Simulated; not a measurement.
Reactions of `O=C=NB(F)Cl`.

Isolated molecules relaxed with PBE0-D4/def2-TZVP; ΔE leaves out vibrations. CCSD(T)/CBS is the MP2 limit (def2-TZVPP, def2-QZVPP) plus CCSD(T) − MP2 in def2-TZVPP, frozen cores. This one scheme is used for every species. Functionals use def2-TZVPP. For Ge, Se outer-core shells are correlated without core-valence functions, which leaves a few kJ/mol of doubt a bond. Scalar relativity is left out up to krypton. One conformer a species, not always the lowest. Close contacts that the SMILES don't draw, and that count in the energies: Al···Cl 2.46 Å in `Cl[CH2][AlH][Cl]`.

```json
{"reaction": "`O=C=NB(F)Cl` + `C[N](C)[Ge][F]` → `O=C=NB(F)F` + `C[N](C)[Ge][Cl]`", "CCSD(T)/CBS(def2) (kJ/mol)": "-71"}
{"reaction": "`O=C=NB(F)Cl` + H–F → `FB(F)Cl` + `N=C=O`", "CCSD(T)/CBS(def2) (kJ/mol)": "?"}
{"reaction": "`O=C=NB(F)Cl` + `C[Se]P` → `C[Se]B(F)Cl` + `O=C=NP`", "CCSD(T)/CBS(def2) (kJ/mol)": "65"}
{"reaction": "`O=C=NB(F)Cl` + `Cl[CH2][AlH][Cl]` → `FB(Cl)CCl` + `O=C=[N][AlH][Cl]`", "CCSD(T)/CBS(def2) (kJ/mol)": "-41"}
{"reaction": "`O=C=NB(F)Cl` + CH₃SH → `CSB(F)Cl` + `N=C=O`", "CCSD(T)/CBS(def2) (kJ/mol)": "25"}
```

(1) Fill in the missing values. (Estimate.)

Largest T1 diagnostic: 0.018, for `N=C=O`.

Answers

(1) The calculation gave: `O=C=NB(F)Cl` + H–F → `FB(F)Cl` + `N=C=O`: -36.4 kJ/mol.

Wall-clock times of runs on species here (2 to 11 atoms): PBE0-D4/def2-TZVPP single point (15 runs), 0.15 to 12 s each; PBE0-D4/def2-TZVP vibrational analysis (15 runs), 1.2 s to 8.3 min each. They ran on 2 to 4 threads of various Arm Neoverse and Intel Xeon processors (where recorded). Some hosts were shared, and the program was a development build.
